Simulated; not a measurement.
The numbers below are computed, except where a source is named.
Neutral europium, 63 electrons, occupied as [Xe] 4f7 6s2. Level of theory: scalar-relativistic Kohn-Sham, PBE, spin-polarised, spherical densities, finite nucleus; open shells are filled with parallel spins first (spin-orbit coupling, left out, can overturn this in heavy ions); Fermi nuclear charge, rms radius 5.1115 fm (a radial shooting solver on a logarithmic mesh with Libxc functionals).

Local quantities along the radius. ELF = 1/(1 + alpha^2) is the electron localisation function; alpha = (tau - tau_W)/tau_unif compares the Pauli kinetic energy density with that of the uniform gas (summed over spins). tau is taken from the large components.

r (bohr),ELF,alpha
0.002029,0.999,0.02701
0.002772,0.999,0.03062
0.003757,0.999,0.03667
0.005132,0.998,0.04760
0.007011,0.995,0.06815
0.009579,0.988,0.1106
0.01309,0.958,0.2088
0.01788,0.828,0.4564
0.02442,0.498,1.005
0.03337,0.326,1.439
0.04558,0.508,0.9849
0.06178,0.729,0.6096
0.0844,0.662,0.7138
0.1153,0.357,1.341
0.1575,0.503,0.9949
0.2152,0.746,0.5836
0.294,0.449,1.107
0.4016,0.298,1.534
0.5487,0.724,0.6179
0.7496,0.580,0.8507
1.016,0.328,1.432
1.388,0.560,0.8870
1.896,0.548,0.9074
2.59,0.157,2.317
3.539,0.233,1.814
4.835,0.904,0.3260
6.605,0.990,0.1030
9.023,0.990,0.1004
12.33,0.930,0.2738

On this mesh the ELF has minima near r = 0.033, 0.12, 0.34, 1.0, 3.0 bohr, which separate the shells, and maxima near 0.072 (0.74), 0.22 (0.75), 0.55 (0.72), 1.6 (0.62), 7.7 (0.99).

The calculation behind this took 0.26 s on one thread (processor not recorded).
